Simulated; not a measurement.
Problem. The dubnium ion Db3+, 102 electrons, occupied as [Rn] 5f14 6d2. All-electron calculation, scalar-relativistic Kohn-Sham, B86b exchange with PBE correlation, spin-unpolarised, spherical densities, finite nucleus; Fermi nuclear charge, rms radius 5.96 fm (estimated from 0.836 A^(1/3) + 0.57 fm). Program: a radial shooting solver on a logarithmic mesh with Libxc functionals. Some entries of the table are withheld. Estimate them.

orbital,occ.,eigenvalue (Ry),<r^2> (bohr^2),<r> (bohr)
1s,2,-11882.34,0.0001756,0.01105
2s,2,(1),0.002575,0.04635
2p,6,-1839.758,0.002515,0.04520
3s,2,-618.2911,0.01660,0.1202
3p,6,-481.5344,0.01900,0.1278
3d,10,-386.6662,0.01607,0.1173
4s,2,-170.9885,0.07467,0.2572
4p,6,-126.5900,0.09122,0.2835
4d,10,-90.42875,0.09840,0.2927
4f,14,-55.07187,0.09104,0.2805
5s,2,-42.48204,0.2971,0.5155
5p,6,-28.02681,0.3899,0.5894
5d,10,-15.32542,0.5162,0.6746
6s,2,-8.15474,1.371,1.109
6p,6,-4.68705,2.189,1.397
5f,14,-3.72534,0.9540,0.8951
7s,0,-2.09213,7.744,2.640
6d,2,-2.01046,4.852,2.062
7p,0,-1.42266,(2),3.412

Solution. 
(1) 2s eigenvalue (Ry): -2346.709
(2) 7p <r^2> (bohr^2): 12.93

The calculation behind this took 0.27 s of wall time on one thread (processor not recorded).
